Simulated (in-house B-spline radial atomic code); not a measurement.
Orbital energies and mean radii along the 14-electron series, configuration 1s2 2s2 2p6 3s2 3p1/2(2). The effective charge is n√(-2ε), a non-relativistic measure. Computed with a radial B-spline atomic code at the basis-set limit: Dirac-Hartree-Fock, jj configuration that fills j = l - 1/2 first, finite nuclei.

```
  ion   Z  energy of 1s1/2 (Eh)  mean radius of 1s1/2 (bohr)  energy of 3s1/2 (Eh)  mean radius of 3s1/2 (bohr)  energy of 3p1/2 (Eh)  mean radius of 3p1/2 (bohr)  effective charge of 1s1/2
Hg66+  80              -3283.41                     0.016582               -301.78                      0.16654               -294.72                      0.15607                     81.036
Tl67+  81                     ?                            ?                     ?                            ?                     ?                            ?                          ?
Pb68+  82                     ?                            ?                     ?                            ?                     ?                            ?                          ?
Bi69+  83              -3574.05                     0.015785               -330.88                      0.15852               -323.37                      0.14835                     84.546
Po70+  84              -3674.66                      0.01553               -340.97                      0.15597               -333.31                      0.14589                     85.728
At71+  85              -3777.26                      0.01528               -351.26                      0.15348               -343.44                      0.14349                     86.917
Rn72+  86              -3881.67                     0.015035               -361.76                      0.15104               -353.78                      0.14114                      88.11
Fr73+  87                     ?                            ?                     ?                            ?                     ?                            ?                          ?
Ra74+  88              -4096.82                     0.014557               -383.39                      0.14631               -375.09                      0.13659                     90.519
Ac75+  89              -4207.62                     0.014324               -394.53                      0.14402               -386.07                      0.13438                     91.735
Th76+  90              -4320.33                     0.014096               -405.89                      0.14177               -397.27                      0.13222                     92.955
Pa77+  91              -4435.53                     0.013871               -417.49                      0.13957               -408.69                       0.1301                     94.186
```

Fill in the row of Tl67+.

energy of 1s1/2 (Eh): -3378.46; mean radius of 1s1/2 (bohr): 0.016311; energy of 3s1/2 (Eh): -311.29; mean radius of 3s1/2 (bohr): 0.16381; energy of 3p1/2 (Eh): -304.08; mean radius of 3p1/2 (bohr): 0.15344; effective charge of 1s1/2: 82.2.

Fill in the row of Pb68+.

energy of 1s1/2 (Eh): -3475.32; mean radius of 1s1/2 (bohr): 0.016045; energy of 3s1/2 (Eh): -320.99; mean radius of 3s1/2 (bohr): 0.16114; energy of 3p1/2 (Eh): -313.63; mean radius of 3p1/2 (bohr): 0.15086; effective charge of 1s1/2: 83.37.

Fill in the row of Fr73+.

energy of 1s1/2 (Eh): -3988.23; mean radius of 1s1/2 (bohr): 0.014794; energy of 3s1/2 (Eh): -372.47; mean radius of 3s1/2 (bohr): 0.14865; energy of 3p1/2 (Eh): -364.33; mean radius of 3p1/2 (bohr): 0.13884; effective charge of 1s1/2: 89.311.

How does the screening of 1s1/2 change?

Z less the effective charge goes from -1.04 at Z = 80 to -3.19 at Z = 91; as the effective charge is taken from the energy by the non-relativistic formula, relativistic binding enters this too.

Timing: 12 timed runs behind this took 0.13 to 0.2 s of wall time each (median 0.2 s), on one thread (processor not recorded).
